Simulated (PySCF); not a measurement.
## Substituent chemical shifts

Parent skeleton `[CH3:1][SiH2:2][S:3][C:4]1([CH3:5])[CH2:6][CH2:7]1`; one hydrogen on atom 2 is replaced by X. Hydrogens on one atom are averaged.

- shielding tensors at PBE0/pcSseg-1 (GIAO)
- coordinates at the GFN2-xTB level
- run in PySCF
- one computed conformer, fast rotation and ring inversion assumed for equivalent nuclei, non-relativistic Hamiltonian, in vacuum

Shifts are taken against calculated references (same method and geometry level): ¹³C (186.93 ppm), ²⁹Si (349.16 ppm), ¹H (31.72 ppm) vs TMS; ³³S (503.73 ppm) vs CS2.

Parent (X = H): C1 -7.3, Si2 -32.0, S3 -75.8, C4 24.2, C5 28.9, C6 19.4, C7 19.4, H(C1) 0.32, H(Si2) 4.93 ppm. Effects are Δδ = δ(X) − δ(H), positive for deshielding.

**Question.** Give Δδ (ppm) for X = OCHO, CH3, PH2, C2H5, SCH3, SH.

**Answer.** 
```csv
X,SMILES,C1,Si2,S3,C4,C5,C6,C7,H(C1),H(Si2)
OCHO,C[Si@@H](OC=O)SC1(C)CC1,+5.6,+43.8,+46.7,+1.9,+1.2,-0.2,-0.6,+0.28,+0.97
CH3,C[SiH](C)SC1(C)CC1,+5.9,+29.2,+29.4,+0.4,+0.5,-0.3,-0.3,+0.01,+0.40
PH2,C[Si@@H](P)SC1(C)CC1,+9.9,+30.8,+38.8,+0.5,+2.9,+0.0,-0.2,+0.31,+0.51
C2H5,CC[Si@@H](C)SC1(C)CC1,+4.5,+32.2,+24.4,+0.0,+0.4,+1.6,-1.7,+0.10,+0.27
SCH3,CS[Si@H](C)SC1(C)CC1,+7.4,+45.2,+34.8,+0.1,+0.9,+1.0,-1.1,+0.27,+1.08
SH,C[Si@H](S)SC1(C)CC1,+11.2,+40.6,+39.4,+1.5,+0.9,+1.0,-1.4,+0.33,+1.04
```

**Question.** Which position responds most, and to which substituents?

**Answer.** S3: from +24.4 ppm with C2H5 to +46.7 ppm with OCHO.

Timing: 7 timed runs behind this (PBE0/pcSseg-1 NMR shielding; inputs of 19 to 25 atoms) took 61 s to 2.3 min of wall time each (median 90 s), on one thread of Arm Neoverse N1 or Arm Neoverse V1. The hosts were shared, so the times are rough.
